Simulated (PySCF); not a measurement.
Sn(Vi)2(OMe)(NH2), SMILES [CH]([Sn]([O]C)([NH2])[CH]=C)=C at its GFN2-xTB optimised geometry (Å):

```
19

C     -1.7309    -1.4433     2.9123
C     -2.4414    -1.3512     1.8068
Sn    -1.7379    -0.3247     0.0000
N     -2.0665     1.6981     0.0000
C     -2.4391    -1.1269    -1.9014
C     -2.9174    -0.3691    -2.8670
O      0.3111    -0.3247     0.0000
C      1.1353    -1.4381    -0.1459
H     -0.7438    -1.0155     2.9958
H     -2.1029    -1.9538     3.7910
H     -3.4267    -1.7894     1.7406
H     -2.1650     2.0726     0.9372
H     -1.2599     2.1684    -0.3982
H     -2.3523    -2.1979    -2.0286
H     -3.2394    -0.7877    -3.8112
H     -3.0137     0.6982    -2.7563
H      2.1650    -1.0754    -0.1070
H      0.9952    -2.1684     0.6561
H      0.9852    -1.9427    -1.1045
```

Method: PBE0/def2-SVP, def2 effective core potentials past Kr (PySCF 2.14.0). The core electrons that the potentials of Sn replace are not part of the density.

Map of the log10 of the electron density (e/bohr³), floored at −4 on the plane z = 0.6 Å:

```
|00000000000000000000000000000|
|00000000000000000000000000000|
|00000000000000000000000000000|
|00000122221100000000000000000|
|00002333333210000000000000000|
|00023455544321000000000000000|
|00134567765432000000000000000|
|00235678876542100000000000000|
|00235688886543100000000000000|
|00235678886543211000000000000|
|00234677876543332210000000000|
|00234567776544444321000000000|
|00134566766555555542100000000|
|00234567777666777653211000000|
|01234568998767888654332210000|
|01235678998767888755444320000|
|01345678998767888766554321000|
|12345667777666777766665431000|
|12345667766555667777665431000|
|12345566665544567887654321000|
|12344555554433567887654320000|
|12334444443323467886543210000|
|01223333332223456776432100000|
|00112222221112345554321000000|
|00001111110001234443210000000|
|00000000000000122222100000000|
|00000000000000001110000000000|
|00000000000000000000000000000|
|00000000000000000000000000000|
```
Scale: ten equal steps from -4.00 (start of '0') to -0.097 (end of '9'), in the order '0123456789'; x runs from -4.50 to 4.50, y from -4.50 (bottom) to 4.50 (top).
